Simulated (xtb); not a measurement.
Species: C3H5N, SMILES `[C-]#[N+]CC` (charge 0, multiplicity 1).

Give a relaxed geometry from GFN2-xTB in xtb 6.7.1.

Several could match; the one computed here: the end point of this relaxation (other conformers can exist; outside a Z-matrix the atoms follow the SMILES, hydrogens last).
Cartesian coordinates (Å) in one orientation:
```xyz
9

C      2.366     0.970     0.010
N      1.440     0.272     0.087
C      0.305    -0.545     0.173
C     -0.966     0.263    -0.076
H      0.285    -0.995     1.171
H      0.404    -1.344    -0.571
H     -1.059     1.057     0.661
H     -0.941     0.711    -1.066
H     -1.834    -0.387    -0.005
```
